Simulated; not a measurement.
Fr2+, 85 electrons, occupied as [Hg] 6p(up 2.75, down 2.25) (fractional occupations, a model configuration).

Calculated with a radial shooting solver on a logarithmic mesh with Libxc functionals: scalar-relativistic Kohn-Sham, SCAN, spin-polarised, spherical densities, finite nucleus; meta-GGA in the generalised Kohn-Sham scheme; Fermi nuclear charge, rms radius 5.6951 fm.

Energy parts (eV):
| part | energy |
|---|---|
| total | -659907.92 |
| kinetic | 759147.94 |
| electron-nucleus | -1655674.35 |
| Hartree | 248290.28 |
| exchange-correlation | -11671.79 |

Orbitals (lengths in bohr, moments of r in powers of bohr; r(max) is where P^2 peaks; r(90%) holds 90 % of the orbital's charge):
[
 {"orbital": "1s up", "occ.": "1", "eigenvalue (eV)": "-101440.2", "<r>": "0.01480", "r(90%)": "0.0273", "r(max)": "0.008953"},
 {"orbital": "1s down", "occ.": "1", "eigenvalue (eV)": "-101440.2", "<r>": "0.01480", "r(90%)": "0.0273", "r(max)": "0.008953"},
 {"orbital": "2s up", "occ.": "1", "eigenvalue (eV)": "-18604.68", "<r>": "0.06219", "r(90%)": "0.0969", "r(max)": "0.05249"},
 {"orbital": "2s down", "occ.": "1", "eigenvalue (eV)": "-18604.67", "<r>": "0.06219", "r(90%)": "0.0969", "r(max)": "0.05249"},
 {"orbital": "2p up", "occ.": "3", "eigenvalue (eV)": "-15730.88", "<r>": "0.05718", "r(90%)": "0.0934", "r(max)": "0.04426"},
 {"orbital": "2p down", "occ.": "3", "eigenvalue (eV)": "-15730.87", "<r>": "0.05718", "r(90%)": "0.0934", "r(max)": "0.04426"},
 {"orbital": "3s up", "occ.": "1", "eigenvalue (eV)": "-4616.427", "<r>": "0.1603", "r(90%)": "0.235", "r(max)": "0.1481"},
 {"orbital": "3s down", "occ.": "1", "eigenvalue (eV)": "-4616.416", "<r>": "0.1603", "r(90%)": "0.235", "r(max)": "0.1481"},
 {"orbital": "3p up", "occ.": "3", "eigenvalue (eV)": "-3802.562", "<r>": "0.1634", "r(90%)": "0.244", "r(max)": "0.1495"},
 {"orbital": "3p down", "occ.": "3", "eigenvalue (eV)": "-3802.549", "<r>": "0.1634", "r(90%)": "0.244", "r(max)": "0.1495"},
 {"orbital": "3d up", "occ.": "5", "eigenvalue (eV)": "-3032.036", "<r>": "0.1485", "r(90%)": "0.230", "r(max)": "0.1223"},
 {"orbital": "3d down", "occ.": "5", "eigenvalue (eV)": "-3032.022", "<r>": "0.1485", "r(90%)": "0.230", "r(max)": "0.1223"},
 {"orbital": "4s up", "occ.": "1", "eigenvalue (eV)": "-1136.841", "<r>": "0.3500", "r(90%)": "0.500", "r(max)": "0.3316"},
 {"orbital": "4s down", "occ.": "1", "eigenvalue (eV)": "-1136.826", "<r>": "0.3500", "r(90%)": "0.500", "r(max)": "0.3316"},
 {"orbital": "4p up", "occ.": "3", "eigenvalue (eV)": "-869.3300", "<r>": "0.3747", "r(90%)": "0.542", "r(max)": "0.3516"},
 {"orbital": "4p down", "occ.": "3", "eigenvalue (eV)": "-869.3174", "<r>": "0.3747", "r(90%)": "0.542", "r(max)": "0.3516"},
 {"orbital": "4d up", "occ.": "5", "eigenvalue (eV)": "-577.8972", "<r>": "0.3912", "r(90%)": "0.580", "r(max)": "0.3560"},
 {"orbital": "4d down", "occ.": "5", "eigenvalue (eV)": "-577.8793", "<r>": "0.3912", "r(90%)": "0.580", "r(max)": "0.3560"},
 {"orbital": "4f up", "occ.": "7", "eigenvalue (eV)": "-262.7769", "<r>": "0.3972", "r(90%)": "0.622", "r(max)": "0.3147"},
 {"orbital": "4f down", "occ.": "7", "eigenvalue (eV)": "-262.7514", "<r>": "0.3972", "r(90%)": "0.622", "r(max)": "0.3147"},
 {"orbital": "5s up", "occ.": "1", "eigenvalue (eV)": "-241.3390", "<r>": "0.7512", "r(90%)": "1.06", "r(max)": "0.7045"},
 {"orbital": "5s down", "occ.": "1", "eigenvalue (eV)": "-241.3297", "<r>": "0.7514", "r(90%)": "1.06", "r(max)": "0.7045"},
 {"orbital": "5p up", "occ.": "3", "eigenvalue (eV)": "-162.5165", "<r>": "0.8473", "r(90%)": "1.21", "r(max)": "0.7828"},
 {"orbital": "5p down", "occ.": "3", "eigenvalue (eV)": "-162.5239", "<r>": "0.8472", "r(90%)": "1.21", "r(max)": "0.7830"},
 {"orbital": "5d up", "occ.": "5", "eigenvalue (eV)": "-74.7367", "<r>": "1.033", "r(90%)": "1.52", "r(max)": "0.9034"},
 {"orbital": "5d down", "occ.": "5", "eigenvalue (eV)": "-74.6900", "<r>": "1.031", "r(90%)": "1.52", "r(max)": "0.9035"},
 {"orbital": "6s up", "occ.": "1", "eigenvalue (eV)": "-44.7614", "<r>": "1.750", "r(90%)": "2.50", "r(max)": "1.574"},
 {"orbital": "6s down", "occ.": "1", "eigenvalue (eV)": "-44.2134", "<r>": "1.747", "r(90%)": "2.50", "r(max)": "1.568"},
 {"orbital": "6p up", "occ.": "2.75", "eigenvalue (eV)": "-27.4679", "<r>": "2.137", "r(90%)": "3.08", "r(max)": "1.893"},
 {"orbital": "6p down", "occ.": "2.25", "eigenvalue (eV)": "-26.9467", "<r>": "2.144", "r(90%)": "3.09", "r(max)": "1.913"}
]

The highest occupied level is 6p down at -26.947 eV. The spin density at the nucleus is -2.867 e/bohr^3 (1s -0.210, 2s 0.087, 3s 0.446, 4s 0.706, 5s 2.282, 6s -6.179).

The run behind this took 0.39 s on one thread (processor not recorded).
